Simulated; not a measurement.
Input (CCSD(T)/6-31G*):

Input:
```yaml
crystal:
  periodic: [false, false, false]
  atoms:
    - {symbol: Ca, position_ang: [-0.00000000, -0.00000000, -0.52111138]}
    - {symbol: O, position_ang: [0.00000000, 0.00000000, 1.30277845]}
basis:
  gaussian:
    orbitals: 6-31G*
magnetization: {spin_polarized: false}
correlation: {method: ccsd_t, electrons: outside_noble_gas}
```

Output:

```
Functional definition: HF
integrals: 0.02 GiB planned
481 factors; integrals over basis functions are off by at most 6.2e-4 eV
mean field: 0.09 GiB planned
mean field evaluation 1: about -20439.7348 eV, gradient 6.5e1 eV
mean field evaluation 2: about -20439.7487 eV, gradient 6.5e1 eV
mean field evaluation 4: about -20444.9445 eV, gradient 4.2e1 eV
mean field evaluation 8: about -20449.4032 eV, gradient 1.9e-1 eV
mean field evaluation 16: about -20444.9010 eV, gradient 4.2e1 eV
mean field evaluation 32: about -20445.1378 eV, gradient 2.4e1 eV
mean field evaluation 64: about -20438.0041 eV, gradient 1.9e-1 eV
mean field evaluation 96: about -20437.7500 eV, gradient 5.5e0 eV
mean field evaluation 128: about -20438.2811 eV, gradient 5.5e-2 eV
mean field -20449.40093965 eV, -751.5016234303 hartree, gradient 1.6e-6 eV, S^2 0.000000; 0 other end points of the search recorded, 0 dependent functions left out
10 core orbitals not correlated
reference -20449.40093965 eV, -751.5016234303 hartree; 4, 4 occupied and 36, 36 virtual orbitals, 481 factors
second order -6.76514029 eV of doubles, -0.00000000 eV of singles
coupled cluster: 0.07 GiB planned
cycle   1  -5.74903531 eV  change     1.0e0 eV  update   2.0e-1
cycle   2  -6.20547514 eV  change   -4.6e-1 eV  update   1.5e-1
cycle   3  -6.26975901 eV  change   -6.4e-2 eV  update   5.1e-2
cycle   4  -6.30421213 eV  change   -3.4e-2 eV  update   3.0e-2
cycle   5  -6.29308185 eV  change    1.1e-2 eV  update   1.6e-2
cycle   6  -6.29129493 eV  change    1.8e-3 eV  update   1.1e-2
cycle   7  -6.29916521 eV  change   -7.9e-3 eV  update   7.8e-3
cycle   8  -6.29894791 eV  change    2.2e-4 eV  update   3.8e-3
cycle   9  -6.29667644 eV  change    2.3e-3 eV  update   2.2e-3
cycle  10  -6.29788445 eV  change   -1.2e-3 eV  update   1.1e-3
cycle  11  -6.29874681 eV  change   -8.6e-4 eV  update   6.3e-4
cycle  12  -6.29839317 eV  change    3.5e-4 eV  update   3.2e-4
cycle  13  -6.29822102 eV  change    1.7e-4 eV  update   1.8e-4
cycle  14  -6.29835610 eV  change   -1.4e-4 eV  update   5.2e-5
cycle  15  -6.29832003 eV  change    3.6e-5 eV  update   2.6e-5
cycle  16  -6.29830052 eV  change    2.0e-5 eV  update   9.8e-6
cycle  17  -6.29829402 eV  change    6.5e-6 eV  update   4.9e-6
perturbative correction -0.32281519 eV, -0.0118632394 hartree
Total energy: -20456.02204886 eV, -751.7449447058 hartree
```
